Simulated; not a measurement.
A set of 12 reactions (group exchange), with CCSD(T)/CBS values in kJ/mol:

| reaction | ΔE |
| --- | --- |
| `C=C(O)SC` + `[AlH3]` → `C=[C]([AlH2])SC` + H₂O | -80.8 |
| `C[SiH2]C(O)F` + `CC(N)CN` → `CCC(N)CN` + `OC(F)[SiH3]` | 50.1 |
| `CCC(=O)CC(C)=O` + `C=CCC` → `C=C(C)CC` + `CC(=O)CC(C)=O` | -9.9 |
| `O[SiH](F)CS` + SiH₄ → `O[SiH](F)[SiH3]` + CH₃SH | 17.7 |
| `[SiH3]C(Cl)[TeH]` + `C=CC=C` → `C=CC(=C)[SiH3]` + `ClC[TeH]` | 8.5 |
| `COBCl` + CH₃NH₂ → `NCBCl` + CH₃OH | 138.4 |
| `CS[SiH](O)O` + `CNCS` → `CCNCS` + `O[SiH](O)S` | -21.6 |
| `C[SiH]1[SiH2]S1` + `CC(O)(F)F` → `[SiH2]1[SiH2]S1` + `COC(C)(F)F` | 106.2 |
| `N/C([SiH3])=C\O` + `FB1CC1Cl` → `FB1CC1[SiH3]` + `N/C(Cl)=C\O` | -27.6 |
| `C=C(F)C[SiH3]` + SiH₄ → `C=C([SiH3])C[SiH3]` + H–F | -61.8 |
| `O[SiH](F)CS` + `[SiH3]S` → `O[SiH](F)[SiH2]S` + CH₃SH | 12.4 |
| `C=CC1(C=C)CC1` + `CBr` → `C=CCBr` + `C=CC1CC1` | -0.8 |

Calculated with an electronic-structure code (gas phase, PBE0-D4/def2-TZVP geometries, no zero-point term in ΔE). CBS: MP2 limit from def2 TZ/QZ plus the TZ coupled-cluster correction, frozen cores. This one scheme is used for every species. Double bonds are as drawn, so ΔE can hold a change between cis and trans. DFT in def2-TZVPP. B3LYP here is the variant with VWN-RPA as its local correlation; programs differ in this. Elements past krypton have def2 core potentials. For Br, Te outer-core shells are correlated without core-valence functions, which leaves a few kJ/mol of doubt a bond. Scalar relativity is left out up to krypton. One conformer a species, not always the lowest.

(1) Give the mean, mean absolute and largest difference (level minus CCSD(T)/CBS, kJ/mol) for: r2SCAN-D4, PBE0-D4, ωB97M-V, B2PLYP, PBE, PBE0, B3LYP, HF/def2-TZVPP, MP2/def2-TZVPP, SCS-MP2/def2-TZVPP, CCSD/def2-TZVPP, CCSD(T)/def2-TZVPP, MP2/def2-QZVPP, MP2/CBS(def2). (Best estimate.)

The largest T1 diagnostic in the set is 0.015, for `CC(=O)CC(C)=O` (customary mark 0.02).

CCSD(T)/CBS is a level of theory with its own doubt, and the functionals carry their triple-zeta basis error, so these figures describe this set and don't rank the functionals.

Results:

(1) The calculation gave: 
```tsv
level	mean	mean absolute	largest
r2SCAN-D4	2.0	5.0	22.2
PBE0-D4	-0.2	5.0	12.3
ωB97M-V	3.1	3.8	17.1
B2PLYP	2.3	4.5	19.1
PBE	0.3	7.6	25.8
PBE0	0.3	6.3	20.7
B3LYP	2.5	8.0	31.9
HF/def2-TZVPP	3.9	10.0	35.1
MP2/def2-TZVPP	1.1	3.4	7.0
SCS-MP2/def2-TZVPP	1.8	2.9	6.2
CCSD/def2-TZVPP	1.1	3.1	10.2
CCSD(T)/def2-TZVPP	0.9	2.4	7.1
MP2/def2-QZVPP	0.6	3.9	-9.9
MP2/CBS(def2)	0.2	4.3	-12.6
```

Wall-clock times of runs on species here (2 to 18 atoms): PBE0-D4/def2-TZVPP single point (45 runs), 0.15 to 7.5 s each on 2 to 8 threads, plus one NVIDIA H100 GPU for 3 of the runs; CCSD(T)/def2-QZVPP single point (6 runs), 0.75 to 87 s each on 2 to 4 threads; MP2/def2-QZVPP single point (39 runs), 4.9 to 47 s each on 2 to 8 threads, plus one NVIDIA H100 GPU for 3 of the runs; PBE0-D4/def2-TZVP vibrational analysis (31 runs), 0.8 s to 5 min each on 2 to 8 threads. They ran on various AMD EPYC, Arm Neoverse and Intel Xeon processors (where recorded). Some hosts and some GPUs were shared, so the times are rough. The program was a development build.
